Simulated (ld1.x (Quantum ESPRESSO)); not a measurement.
einsteinium: excitation energies, all-electron against TM semilocal

ld1.x (Quantum ESPRESSO) 7.5 input, shortened:

```
&input
   title='Es', zed=99., rel=1, dft='PZ', iswitch=3,
   config='[Rn] 5f10 6d1 7s2 7p0'
 /
 &inputp
   pseudotype=1, tm=.true., lloc=3,
   nlcc=.true., rcore=0.70
 /
4
7S  1  0   2.00   0.00  2.70  2.70  0.0
7P  2  1   0.00   0.00  4.20  4.20  0.0
6D  3  2   1.00   0.00  3.15  3.15  0.0
5F  4  3  10.00   0.00  1.45  1.45  0.0
 &test
   configts(1)='5f10 6d1 7s2 7p0'
 /
```

Energies are relative to the spin-unpolarised reference configuration 5f10 6d1 7s2 7p0; without spin polarisation the order of configurations can differ from experiment. Spin-polarised rows fill each open shell by Hund’s rule, majority spin first. The frozen-core shift is the all-electron ΔE with the core orbitals held at their reference shape minus the fully relaxed ΔE.

Q: Give the all-electron excitation energy and the error of the potential for: 5f11 6d0 7s2 7p0; 5f11 6d0 7s1 7p0; 5f11 6d0 7s0 7p0; 5f11 6d0 7s0 7p2; 5f11 6d0 7s1.5 7p0; 5f9 6d0 7s0 7p0; 5f10 6d0 7s0 7p0; 5f10 6d1 7s2 7p0 (spin-polarised); 5f11 6d0 7s2 7p0 (spin-polarised).

A:

```
            valence configuration  charge  ΔE all-electron (eV)  error AE − PS (meV)  frozen-core shift (meV)
                 5f11 6d0 7s2 7p0       0                -5.619                 -409                     +378
                 5f11 6d0 7s1 7p0      +1                 1.317                 -447                     +341
                 5f11 6d0 7s0 7p0      +2                14.062                 -526                     +293
                 5f11 6d0 7s0 7p2       0                 1.689                 -384                     +310
               5f11 6d0 7s1.5 7p0    +0.5                -2.846                 -426                     +363
                  5f9 6d0 7s0 7p0      +4                82.914                -1657                    +1997
                 5f10 6d0 7s0 7p0      +3                40.667                 -287                     +297
5f10 6d1 7s2 7p0 (spin-polarised)       0                -2.407                 +160                      +19
5f11 6d0 7s2 7p0 (spin-polarised)       0                -6.758                 -352                     +406
```

Levels in the configuration 5f11 6d0 7s2 7p0 (spin-polarised):

```tsv
level	all-electron (eV)	pseudo (eV)
5f up	-5.378	-4.647
7s up	-4.282	-4.302
5f down	-3.859	-3.053
7s down	-4.156	-4.191
```

Time and hardware: the run behind this took 4.2 s of wall time on one thread (processor not recorded).
